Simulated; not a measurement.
Results of a calculation; reference values are marked as such.
All-electron atom: Pa II in [Rn] 5f2 7s2. Code: a radial shooting solver on a logarithmic mesh with Libxc functionals. Model: Dirac Kohn-Sham, Wu-Cohen GGA, spin-unpolarised, spherical densities, finite nucleus; open shells fill j = l - 1/2 first; Fermi nuclear charge, rms radius 5.6995 fm.

Radial electron density D(r) = 4 pi r^2 rho(r):

r (bohr),D(r) (e/bohr)
0.0005507,9.494
0.0006463,11.91
0.0007584,14.87
0.0008829,18.30
0.001036,22.66
0.001216,27.90
0.001427,34.15
0.001674,41.51
0.001949,49.60
0.002288,59.27
0.002684,70.07
0.00315,81.79
0.003697,94.10
0.004304,105.8
0.00505,117.5
0.005927,127.7
0.006955,135.3
0.008097,139.5
0.009502,140.2
0.01115,137.2
0.01309,131.8
0.01536,126.2
0.01788,123.2
0.02098,125.4
0.02462,134.3
0.02889,148.8
0.0339,164.3
0.03947,174.2
0.04632,174.2
0.05435,163.5
0.06378,148.9
0.07485,141.4
0.08714,147.2
0.1023,162.0
0.12,170.1
0.1408,158.1
0.1653,130.2
0.1924,108.0
0.2258,105.1
0.2649,117.0
0.3109,120.8
0.3648,103.0
0.4247,74.82
0.4984,51.15
0.5849,40.78
0.6864,37.05
0.8055,31.71
0.9377,24.24
1.1,17.12
1.291,12.57
1.515,9.681
1.764,7.256
2.07,4.818
2.43,2.919
2.851,1.773
3.346,1.170
3.895,0.8041
4.571,0.4771
5.364,0.2238
6.295,0.08140
7.387,0.02186
8.6,0.004446
10.09,0.0005515

D(r) has 4 maxima, at r = 0.00898, 0.0428, 0.119, 0.296 bohr, and minima at 0.0183, 0.0755, 0.212 bohr, inside which lie 2.06, 10.91, 30.10 electrons.

The calculation behind this took 0.27 s of wall time on one thread (processor not recorded).
